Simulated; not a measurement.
Reactions of CH6InNO, SMILES `[CH3][In]([NH2])[OH]`.

Program: an electronic-structure code. Geometries: PBE0-D4/def2-TZVP. ΔE: electronic, gas phase. CCSD(T)/CBS adds triple-zeta CCSD(T) − MP2 to the extrapolated MP2 energy (def2 sets, frozen cores). This one scheme is used for every species. DFT in def2-TZVPP. Elements past krypton have def2 core potentials. For Ga, In outer-core shells are correlated without core-valence functions, which leaves a few kJ/mol of doubt a bond. Scalar relativity is left out up to krypton. One conformer a species, not always the lowest.

```csv
reaction,CCSD(T)/CBS(def2) (kJ/mol)
`[CH3][In]([NH2])[OH]` + `NC(N)=O` → `CNC(N)=O` + `[NH2][InH][OH]`,56
`[CH3][In]([NH2])[OH]` + `[GaH3]` → `[CH3][In]([OH])[GaH2]` + NH₃,-54
`[CH3][In]([NH2])[OH]` + `O=CO` → `[NH2][In]([OH])[C](=O)O` + CH₄,?
`[CH3][In]([NH2])[OH]` + `N=C=C=O` → `CN=C=C=O` + `[NH2][InH][OH]`,43
```

**Question.** Fill in the missing values. (Best estimate.)

**Answer.** Computed: `[CH3][In]([NH2])[OH]` + `O=CO` → `[NH2][In]([OH])[C](=O)O` + CH₄: -1.3 kJ/mol.

Largest T1 diagnostic: 0.019, for `N=C=C=O`.

Wall-clock times of runs on species here: PBE0-D4/def2-TZVP vibrational analysis (11 runs), 1.7 s to 1.8 min each. They ran on 2 to 4 threads of various AMD EPYC and Arm Neoverse processors (where recorded), plus one NVIDIA H100 GPU for 2 of the runs. Some shared hosts and GPUs; development build.
